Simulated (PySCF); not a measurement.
## SnAt: input and log

State: ²Π (doublet), unpaired electrons π ↑.

An equivalent input (the run itself took its basis sets from the Basis Set Exchange, started from a PBE0 density and held the occupation σ 9α 9β, πx 6α 5β, πy 5α 5β, δx 2α 2β, δy 2α 2β):

```python
from pyscf import gto, scf, cc
mol = gto.M(atom='Sn 0 0 0; At 0 0 2.83', basis={'Sn': 'def2-SVP', 'At': 'def2-SVP'}, ecp={'Sn': 'def2-SVP', 'At': 'def2-SVP'},
            charge=0, spin=1, verbose=4, symmetry='C2v')
mf = scf.UHF(mol)
mf.irrep_nelec = {'A1': (11, 11), 'A2': (2, 2), 'B1': (6, 5), 'B2': (5, 5)}
mf.conv_tol = 1e-9
mf.max_cycle = 60
mf.diis_space = 10
mf.kernel()
mycc = cc.CCSD(mf, frozen=[[0, 1, 2, 3, 4, 5, 6, 7, 47, 48, 49, 50, 51], [0, 1, 2, 3, 4, 5, 6, 7, 47, 48, 49, 50, 51]])
mycc.run(conv_tol=1e-7, conv_tol_normt=1e-5, max_cycle=80, diis_space=8)
et = mycc.ccsd_t()
```

The SCF ended at -474.74714070 hartree. The coupled-cluster part of the log:

```
******** <class 'pyscf.cc.uccsd.UCCSD'> ********
CC2 = 0
CCSD nocc = (16, 15), nmo = (39, 39)
frozen orbitals [[0, 1, 2, 3, 4, 5, 6, 7, 47, 48, 49, 50, 51], [0, 1, 2, 3, 4, 5, 6, 7, 47, 48, 49, 50, 51]]
max_cycle = 80
direct = 0
conv_tol = 1e-07
conv_tol_normt = 1e-05
diis_space = 8
diis_start_cycle = 0
diis_start_energy_diff = 1e+09
Init t2, MP2 energy = -0.175912575339935
Init E_corr(UCCSD) = -0.1759125753414
cycle = 1  E_corr(UCCSD) = -0.185562617475966  dE = -0.00965004213  norm(t1,t2) = 0.0815912
cycle = 2  E_corr(UCCSD) = -0.190993714614154  dE = -0.00543109714  norm(t1,t2) = 0.0277183
cycle = 3  E_corr(UCCSD) = -0.192127743859112  dE = -0.00113402924  norm(t1,t2) = 0.0175506
cycle = 4  E_corr(UCCSD) = -0.193483604937043  dE = -0.00135586108  norm(t1,t2) = 0.00792349
cycle = 5  E_corr(UCCSD) = -0.193359620880392  dE = 0.000123984057  norm(t1,t2) = 0.00304122
cycle = 6  E_corr(UCCSD) = -0.193336534280302  dE = 2.30866001e-05  norm(t1,t2) = 0.000927395
cycle = 7  E_corr(UCCSD) = -0.193347724850978  dE = -1.11905707e-05  norm(t1,t2) = 0.000369734
cycle = 8  E_corr(UCCSD) = -0.193347553382845  dE = 1.71468133e-07  norm(t1,t2) = 9.41394e-05
cycle = 9  E_corr(UCCSD) = -0.193346596348702  dE = 9.57034143e-07  norm(t1,t2) = 4.47973e-05
cycle = 10  E_corr(UCCSD) = -0.193346977303586  dE = -3.80954884e-07  norm(t1,t2) = 1.92251e-05
cycle = 11  E_corr(UCCSD) = -0.193346937409417  dE = 3.98941694e-08  norm(t1,t2) = 8.58788e-06
UCCSD converged
E(UCCSD) = -474.9404876395938  E_corr = -0.1933469374094166
UCCSD(T) correction = -0.00603530068051389
```

T1 diagnostic 0.013, D1 0.059, 31 electrons correlated, 5 of the virtual orbitals (those above 20 hartree) left out.

Repeating this along the bond gives Re = 2.852 Å and ωe = 167 cm⁻¹.

A point of this curve took 9.5 CPU seconds beside 0.25 for the integrals, on Arm Neoverse V2 (shared host).

Correlated steps freeze 8 core orbitals. These are scalar-relativistic numbers at best; spin–orbit coupling would shift them, the dissociation energy most. The state is the lowest determinant that a PBE0 search found; another state may lie lower at other levels.
